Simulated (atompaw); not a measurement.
**PBE PAW (atompaw) dataset for ruthenium, scalar-relativistic all-electron reference.**

Input for atompaw 4.2.0.5:

```
Ru 44
GGA-PBE scalarrelativistic loggrid 1500 logderivrange -5 5 251
5 5 4 0 0 0
5 0 1
5 1 0
4 2 7
0 0 0
c
c
c
c
v
c
c
v
v
c
v
2
2.80 2.05 2.70 2.55
y
1.15
n
n
y
2.9
n
custom rrkj gramschmidtortho sinc
bessel
2.80
2.80
1.95
2.80
2.80
2.80
PWSCFOUT
UPFDX 0.0125d0 UPFXMIN -7.d0 UPFZMESH 44.d0
END
```

Command:

```bash
atompaw < Ru.input > Ru.log
```

Resulting log (summary file):

```
Completed calculations for Ru (AE)

 Exchange-correlation type: GGA, Perdew-Burke-Ernzerhof

 Radial integration grid is logarithmic
 r0 =   1.9588811E-04 h =   8.6190767E-03   n =      1500 rmax =   8.0000000E+01

 Scalar relativistic calculation

 AEatom converged in  33 iterations
   nz     =  44.00
   delta  =       3.395906405016E-16

 All Electron Orbital energies:
  n  l      occupancy      energy
  1  0      2.0000000E+00 -1.6123846E+03
  2  0      2.0000000E+00 -2.3182676E+02
  3  0      2.0000000E+00 -4.0824496E+01
  4  0      2.0000000E+00 -5.6131854E+00
  5  0      1.0000000E+00 -3.1161429E-01
  2  1      6.0000000E+00 -2.0762284E+02
  3  1      6.0000000E+00 -3.2870354E+01
  4  1      6.0000000E+00 -3.4115266E+00
  5  1      0.0000000E+00 -6.7046699E-02
  3  2      1.0000000E+01 -2.0073690E+01
  4  2      7.0000000E+00 -3.8236861E-01

 Total energy
   Total                    :    -9061.50527486226565

 ---
 Completed calculations for Ru (SC)

 Exchange-correlation type: GGA, Perdew-Burke-Ernzerhof

 Radial integration grid is logarithmic
 r0 =   1.9588811E-04 h =   8.6190767E-03   n =      1500 rmax =   8.0000000E+01

 Scalar relativistic calculation

 SCatom converged in   2 iterations
   nz     =  44.00
   delta  =       8.852824881469E-17

 Valence Electron Orbital energies:
  n  l      occupancy      energy
   5  0      1.0000000E+00 -3.1161429E-01
   4  1      6.0000000E+00 -3.4115266E+00
   5  1      0.0000000E+00 -6.7046699E-02
   4  2      7.0000000E+00 -3.8236861E-01

 Total energy
   Total                    :    -9061.50527486509964
   Valence                  :     -381.60545787756723

 PAW parameters:
       lmax =            2
         rc =    2.8228807887604956
        irc =         1112
   rc_shape =    2.0520227516439946
    rc_vloc =    2.7038034860087206
    rc_core =    2.5675218540824130
   Vloc: truncated form - Vps(r)=A.sin(qr)/r for r<rc
   Projector type: RRKJ pseudization + Gram-Schmidt ortho.
   Sinc^2 compensation charge shape zeroed at   2.0520E+00

 Number of basis functions     6
 No.   n  nodes  l      Energy         Cp coeff         Occ
  1    5    4    0   -0.3116143E+00  0.1000000E+01  0.1000000E+01
  2  999    5    0    0.1150000E+01  0.6043745E-01  0.0000000E+00
  3    4    2    1   -0.3411527E+01  0.1000000E+01  0.6000000E+01
  4    5    3    1   -0.6704670E-01  0.6878868E+00  0.0000000E+00
  5    4    1    2   -0.3823686E+00  0.1000000E+01  0.7000000E+01
  6  999    2    2    0.2900000E+01  0.7480900E-01  0.0000000E+00

 Eigenvalues of overlap operator (in the basis of projectors):
    1        3.61386715E-02
    2        4.80991901E-01
    3        1.02989828E+00
    4        1.49667222E+00
    5        4.35142540E+01
    6        5.32584875E+01

 Orbital leakage outside PAW augmentation regions
   orb  is_core?  %out_of_sphere
   1 0    T           0.00
   2 0    T           0.00
   3 0    T           0.00
   4 0    T           0.03
   5 0    F          62.44
   2 1    T           0.00
   3 1    T           0.00
   4 1    F           0.21
   5 1    F          89.18
   3 2    T           0.00
   4 2    F           9.80

 Summary of PAW energies
   Total valence energy     :   -381.60505946790096
   Smooth energy            :     42.81858009638268
   One center               :   -424.42363956428363
   Smooth kinetic           :     24.23108778550435
   Vloc energy              :     16.42114517946758
   Smooth exch-corr         :     -7.32164076067423
   One-center xc            :   -259.42325999739870
```

The run took about 8.8 s on one core of a shared server CPU.
